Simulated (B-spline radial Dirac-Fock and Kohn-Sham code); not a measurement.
# Atomic SCF run for Ra⁷⁺

ΔSCF core binding energies without Breit or QED terms, calculated with a B-spline atomic structure program. Keys: rel is the Hamiltonian (dirac, or spin-free x2c and nr, where L3 and M5 stand for the whole 2p and 3d shells), method is hf or an exchange,correlation pair (spin-unpolarised, also for the hole states), nuc the nuclear model, radius_factor scales its radius, rmax is the box in bohr, h the logarithmic mesh step, order the B-spline order, points the quadrature points per cell, c_factor scales the speed of light, and damp, ndamp, maxit and tol steer the iteration. The run stops when the commutator error falls below 10·tol·max(1, Z/10), or the numerical noise floor, and the energy has settled to about 1e-8 Ha; the virial ratio is −V/T.

Input (task.json):

```json
{"items": [{"Z": 88, "q": 7, "cfg": [[1, 0, 2], [2, 0, 2], [2, 1, 6], [3, 0, 2], [3, 1, 6], [3, 2, 10], [4, 0, 2], [4, 1, 6], [4, 2, 10], [4, 3, 14], [5, 0, 2], [5, 1, 6], [5, 2, 10], [6, 0, 2], [6, 1, 1]], "A": 226, "rrms": 5.7211, "do": "settings", "holes": ["K", "L3", "M5"],
  "settings": [{"rel": "dirac", "method": "hf", "nuc": "fermi", "radius_factor": 1.0, "rmax": 45.0, "h": 0.3, "order": 5, "points": 10, "c_factor": 1.0, "maxit": 60, "damp": 0.5, "ndamp": 3, "tol": 1e-08}]}]}
```

Command: `python xray2_run.py task.json out`

Ground-state iterations:

```
iter   energy (Ha)        error
   1   -25005.80070403  2.83e+00
   2   -25015.80345593  4.00e-01
   3   -25017.07235243  1.29e-01
   4   -25017.16983240  4.64e-02
   5   -25017.18410826  1.13e-02
   6   -25017.18499323  3.22e-03
   7   -25017.18507788  4.79e-04
   8   -25017.18507897  5.63e-05
   9   -25017.18507899  2.06e-06
  10   -25017.18507899  1.63e-07
```

The ground state converged in 10 iterations, with total energy -25017.18508 Ha, virial ratio 1.83611 and highest orbital energy -88.50 eV. ΔSCF binding energies: K (1s) 104633.0 eV, L3 (2p3/2) 15587.4 eV, M5 (3d5/2) 3204.7 eV.
